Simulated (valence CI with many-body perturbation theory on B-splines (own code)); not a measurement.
## Questions on Th49+

Level of theory: relativistic CI+MBPT: five valence electrons over a frozen Dirac-Fock core [Kr], radial functions for each j: 7 s, 7 p, 8 d, 6 f, 4 g, 1 h, with the one-electron correlation potential Σ1 (screened to all orders), the two-electron term Σ2, the three-electron term Σ3, Breit, model QED; selected single and double excitations, second order for the rest, scaled by the run's own slope (own B-spline code, finite nucleus).

No measured spectrum was set against this ion. As an estimate, large intervals hold to a few tenths of a per cent, small ones and those within an open d or f shell to about a per cent. Among the levels kept, up to 380 cm⁻¹ of a level comes from second order outside the variational space, and about a tenth of that is noise between levels of different J, which matters for small intervals. Only levels of the ground parity were solved; by the run's estimate the other parity begins above the list, which can be wrong where configurations are misplaced.

Levels are named by their leading jj configuration (3d3/2^4 stands for four electrons in 3d with j = 3/2), which in mixed levels can hold well under half, so a name can repeat and another be missing.

Rates and lifetimes use the calculated energies. Strong lines usually hold to 10 to 20 %, long lifetimes can be off by a factor of two.

(1) What is the ground level?

(2) What is the ionisation energy?

(3) How well does LS coupling describe the low levels?

## Answers

(1) (4d3/2^4 4d5/2) J=5/2, composition 27 % 4d5 2D + 23 % 4d5 4P + 19 % 4d5 2F, g = 1.251.

(2) 2739.1 eV; NIST lists 2737 ± 4 eV (theoretical).

(3) Among the lowest 20 levels the leading LS term, summed over configurations, holds 49 % on average. For single configurations the figures are 49 % in LS and 98 % in jj coupling. Terms mix most in the J = 5/2 level at 0 cm⁻¹, where the leading one holds 27 %.

Timing: the run behind this took 1.9 min of wall time on one thread of Arm Neoverse V1. The host was shared with other jobs, which can slow a run.
